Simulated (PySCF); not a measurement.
Z-matrix (Å, degrees):
```
C
O 1 1.2055
H 1 1.1032 2 124.63
Si 1 1.9218 3 113.62 2 180.00
F 4 1.6029 1 107.89 3 -179.99
```
Charge 0, spin multiplicity 3.

Q: Predict the highest occupied spin orbital, dipole moment and total energy from PySCF with PBE0-D3(BJ)/def2-TZVP.

A: 
| Item | Value |
|---|---|
| highest occupied spin orbital | -5.94 eV |
| dipole moment | 2.55 D |
| total energy | -502.9780 Ha |
